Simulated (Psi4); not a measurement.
The aim was a calculation of C2H3O2, charge -1, singlet, geometry from GFN2-xTB (a gas-phase anion, which may not be bound at this level) with CCSD/STO-3G run with Psi4.

Psi4 was given this input:
```
memory 20 MB

molecule mol {
-1 1
C 
O  1 1.239278
O  1 1.239551 2 128.882398
C  1 1.585367 2 115.841198 3 179.999999
H  4 1.089081 1 110.455495 2 0.000001
H  4 1.089801 5 109.673105 1 -120.503192
H  4 1.089801 5 109.673105 6 -118.993615
}

set {
  basis sto-3g
  reference rhf
}

energy('ccsd')
print_variables()
```

What the program printed (banner, timings and long lists left out):

```
Traceback (most recent call last):
  File "psi4", line 357, in <module>
  File "site-packages/psi4/driver/inputparser.py", line 702, in process_input
  File "__init__.py", line 208, in sub
  File "site-packages/psi4/driver/inputparser.py", line 258, in process_memory_command
  File "site-packages/psi4/driver/p4util/util.py", line 215, in set_memory
psi4.driver.p4util.exceptions.ValidationError: set_memory(): Requested 19.1 MiB (20.0 MB); minimum 250 MiB (263 MB). Please, sir, I want some more.
```

Question: Find the mistake and give the fix.

Answer: The memory is far too small. The program stops before any SCF cycle: `psi4.driver.p4util.exceptions.ValidationError: set_memory(): Requested 19.1 MiB (20.0 MB); minimum 250 MiB (263 MB). Please, sir, I want some more.`. Mend: memory 2 GB.
```diff
-memory 20 MB
+memory 2 GB
```
The mended run converges to -224.27156 Eh.
